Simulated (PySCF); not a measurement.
Species: (MeBe-mu-H)2, C2H8Be2.
Cartesian coordinates in Å at the PBE0-D3(BJ)/def2-SVP level; atoms count from 1:
```
atom  x, y, z in Å
Be1    0.334    0.219    0.924
C2     0.862    0.578    2.483
H3    -0.750   -0.653    0.415
Be4   -0.331   -0.199   -0.930
C5    -0.859   -0.578   -2.484
H6     0.751    0.674   -0.421
H7     1.873    1.016    2.517
H8     0.859   -0.305    3.145
H9     0.186    1.313    2.960
H10   -0.298   -1.448   -2.876
H11   -0.701    0.240   -3.208
H12   -1.926   -0.858   -2.524
```

Computed with TDDFT B3LYP/def2-SVPD, vertical, gas phase, core orbitals frozen in the response in PySCF 2.14.0, density-fitted response routines.

Each state is given a Gaussian of 0.3 eV full width at half maximum, with ε(max) = 2.175×10⁸ f / Δν̃ (Δν̃ the width in cm⁻¹). The cross-section is σ = 3.8235×10⁻²¹ ε cm², given in Mb (10⁻¹⁸ cm²). The width is an assumption, not a result. The curve ends short of the highest state used, and states not computed would add to its high-energy end.

| E (eV) | σ (Mb) |
| --- | --- |
| 4.32 | 0.01 |
| 4.44 | 0.19 |
| 4.56 | 1.40 |
| 4.68 | 4.14 |
| 4.80 | 5.05 |
| 4.92 | 2.54 |
| 5.04 | 0.52 |
| 5.16 | 0.04 |
| 5.29 | 0.00 |
| 5.41 | 0.00 |
| 5.53 | 0.00 |
| 5.65 | 0.00 |
| 5.77 | 0.00 |
| 5.89 | 0.00 |
| 6.01 | 0.00 |
| 6.13 | 0.00 |
| 6.25 | 0.00 |
| 6.38 | 0.00 |
| 6.50 | 0.00 |
| 6.62 | 0.00 |
| 6.74 | 0.07 |
| 6.86 | 1.36 |
| 6.98 | 11.38 |
| 7.10 | 40.99 |

(1) Where are the band maxima, and which computed states make them?

(2) Coming from long wavelengths, where does ε first pass 100 L mol⁻¹ cm⁻¹?

(3) On this curve, what absorbance would a 10⁻³ mol/L sample give at 254 nm over a 1 cm path?

## Answers

(1) 260 nm (4.77 eV), ε about 1400, made up of S1 (100%) (ε in L mol⁻¹ cm⁻¹; maxima over ε = 5, shares over 10%). At its high-energy end, 7.10 eV, the curve is still rising (ε about 11000, from S4). The states used: S1 4.77 eV (f 0.015); S2 5.11 eV (f 0.0000); S3 5.62 eV (f 0.0000); S4 7.21 eV (f 0.154); S5 7.27 eV (f 0.0000); S6 7.29 eV (f 0.0005); S7 7.39 eV (f 0.128); S8 7.44 eV (f 0.0001); S9 7.46 eV (f 0.0001); S10 7.70 eV (f 0.0000).

(2) At about 277 nm (4.48 eV), 0.29 eV below S1.

(3) 254 nm is 4.881 eV, where ε is about 910 L mol⁻¹ cm⁻¹, so A = ε c l ≈ 0.91 (Beer–Lambert, with the gas-phase spectrum and the assumed width).

Cost: the TDDFT B3LYP/def2-SVPD run behind this (12 atoms in its input) took 10 s of wall time on one thread (processor not recorded).
